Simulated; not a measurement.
The numbers below are computed, except where a source is named.
Task: The mean radii <r> (bohr) of the occupied orbitals of an atom or ion are listed with their occupations. Level of theory: scalar-relativistic Kohn-Sham, LDA (Slater exchange, Perdew-Wang correlation), spin-polarised, spherical densities, point nucleus (a radial shooting solver on a logarithmic mesh with Libxc functionals).

| orbital | occ. | <r> |
|---|---|---|
| 1s down | 1 | 0.01237 |
| 1s up | 1 | 0.01237 |
| 2s up | 1 | 0.05192 |
| 2s down | 1 | 0.05192 |
| 2p up | 3 | 0.04937 |
| 2p down | 3 | 0.04937 |
| 3s up | 1 | 0.1342 |
| 3s down | 1 | 0.1342 |
| 3p up | 3 | 0.1401 |
| 3p down | 3 | 0.1401 |
| 3d up | 5 | 0.1279 |
| 3d down | 5 | 0.1279 |
| 4s up | 1 | 0.2888 |
| 4s down | 1 | 0.2888 |
| 4p up | 3 | 0.3142 |
| 4p down | 3 | 0.3142 |
| 4d up | 5 | 0.3249 |
| 4d down | 5 | 0.3248 |
| 4f up | 7 | 0.3157 |
| 4f down | 7 | 0.3156 |
| 5s up | 1 | 0.5886 |
| 5s down | 1 | 0.5877 |
| 5p up | 3 | 0.6670 |
| 5p down | 3 | 0.6658 |
| 5d up | 5 | 0.7722 |
| 5d down | 5 | 0.7711 |
| 6s up | 1 | 1.281 |
| 6s down | 1 | 1.290 |
| 6p up | 3 | 1.589 |
| 6p down | 3 | 1.609 |
| 5f up | 7 | 1.116 |
| 5f down | 2 | 1.137 |

Name the element and its charge. Open shells, if any, are filled with parallel spins first.

Result: Z = 98, californium, charge +3: Cf3+ in [Rn] 5f9. The 1s radius gives Z: for a bare nucleus <r> = (2 gamma + 1)/(2Z) with gamma = sqrt(1 - (Z/c)^2), 0.01223 bohr for Z = 98, and screening makes it slightly larger (0.01237 here). The occupations add up to 95, and the charge is Z minus that.

The run behind this needed 0.33 s (wall time) on one thread (processor not recorded).
